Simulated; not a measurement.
Reactions of H6SeSi2 (`[SiH3][SiH2][SeH]`).

Computed with an electronic-structure code on PBE0-D4/def2-TZVP structures; ΔE is electronic, products minus reactants. CCSD(T)/CBS adds triple-zeta CCSD(T) − MP2 to the extrapolated MP2 energy (def2 sets, frozen cores). This one scheme is used for every species, atoms too. DFT in def2-TZVPP. B3LYP here is the variant with VWN-RPA as its local correlation; programs differ in this. Open shells (•) are unrestricted, without spin–orbit coupling. Spin–orbit coupling would lower the free atoms: a little for Si; clearly for Se. Elements past krypton have def2 core potentials. For Br, Ga, Se, Te outer-core shells are correlated without core-valence functions, so the limit isn't a true one: a few kJ/mol of doubt a bond, and 10 to 20 or more in all where bonds break to atoms. Scalar relativity is left out up to krypton. One conformer a species, not always the lowest.

```csv
reaction,CCSD/CBS(def2) (eV),B3LYP-D4 (eV)
`[SiH3][SiH2][SeH]` + `C=O` → `O=C[SiH2][SiH3]` + H₂Se,0.87,0.79
`[SiH3][SiH2][SeH]` + `[Cl][GaH][Br]` → `[SeH][SiH2]Br` + `[SiH3][GaH][Cl]`,0.18,0.20
`[SiH3][SiH2][SeH]` + `C=NC[TeH]` → `[SeH][SiH2][TeH]` + `C=NC[SiH3]`,-0.85,-0.77
`[SiH3][SiH2][SeH]` → 6 H• + Se• + 2 Si•,25.91,25.99
`[SiH3][SiH2][SeH]` + `C[SiH]([SiH3])C=S` → `S=C[SiH2][SeH]` + `C[SiH]([SiH3])[SiH3]`,0.04,0.05
`[SiH3][SiH2][SeH]` + `CO[CH2][AlH2]` → `COC[SeH]` + `[AlH2][SiH2][SiH3]`,0.70,0.64
`[SiH3][SiH2][SeH]` + H–F → `F[SiH2][SiH3]` + H₂Se,-0.59,-0.64
`[SiH3][SiH2][SeH]` + `N[SiH2]F` → `N[SiH](F)[SeH]` + disilane,0.00,-0.01
`[SiH3][SiH2][SeH]` + `C=CF` → `C=C(F)[SeH]` + disilane,1.15,1.07
`[SiH3][SiH2][SeH]` + `C[O][Al]([F])[SH]` → `C[SiH2][SiH2][SeH]` + `[OH][Al]([F])[SH]`,-1.03,-0.95
```

(1) Give the CCSD(T)/CBS values in the same order. (An estimate is asked.)

Largest T1 diagnostic: 0.016, for `O=C[SiH2][SiH3]`.

## Answers

(1) The program gave: 0.86, 0.18, -0.81, 26.17, 0.04, 0.67, -0.55, 0.00, 1.13, -1.06 eV.

Wall times of runs on species here (2 to 14 atoms): PBE0-D4/def2-TZVPP single point (26 runs), 0.15 to 4.7 s each on 2 to 4 threads; B3LYP-D4/def2-TZVPP single point (26 runs), 0.25 to 7.5 s each on 2 to 4 threads; CCSD(T)/def2-TZVPP single point (26 runs), 0.25 s to 7.8 min each on 2 to 4 threads, plus one NVIDIA H100 GPU for 2 of the runs; PBE0-D4/def2-TZVP vibrational analysis (20 runs), 1.2 s to 3.7 min each on 2 to 4 threads. They ran on various AMD EPYC, Arm Neoverse and Intel Xeon processors (where recorded). Some hosts and some GPUs were shared, so the times are rough. The program was a development build.
